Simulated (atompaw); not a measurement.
**Building the PAW (atompaw) potential for Am (Z = 95) (LDA (PW92), scalar-relativistic).**

Am, PAW, made with atompaw 4.2.0.5 (LDA (PW92), scalar-relativistic). Core [Xe] 4f14 5d10, reference 5f7 6s2 6p6 6d0 7s1 7p0 (charge +1). Waves: 6s (bound): rc 1.90 bohr; 7s (bound): rc 1.90 bohr; 6p (bound): rc 2.15 bohr; 7p (bound, empty): rc 2.90 bohr; 6d (bound, empty): rc 2.95 bohr; 6d channel at 3.85 Ry: rc 2.95 bohr; 5f (bound): rc 2.95 bohr; 5f channel at 2.55 Ry: rc 1.20 bohr. Local part: vpsmatchnc scheme with l = 4 at 0.5 Ry, radius 2.30 bohr. Core correction: smooth core density matched at 2.65 bohr. Augmentation charge: sinc compensation charge, radius 2.45 bohr; PAW radius 2.95 bohr; waves and projectors: custom rrkj gramschmidtortho.

All-electron outer shells of the reference configuration (LDA (PW92), scalar-relativistic, ld1.x):

```csv
shell,level (eV),outermost node (bohr),outermost maximum (bohr)
5p,-239.06,0.39,0.67
5d,-117.53,0.41,0.75
6s,-57.48,0.73,1.26
6p,-29.43,0.83,1.52
7s,-9.33,1.65,3.23
5f,-9.04,0.41,0.96
6d,-7.00,1.01,2.33
7p,-5.22,2.11,4.41
```

Task: Does the generator finish with these settings?

Result: No. atompaw 4.2.0.5 stopped with "atompaw: The overlap operator has at least one negative eigenvalue!": the overlap operator built from these waves and projectors is not positive definite.

Run time: the atompaw run behind this lasted 8.7 s of wall time on one thread (processor not recorded).
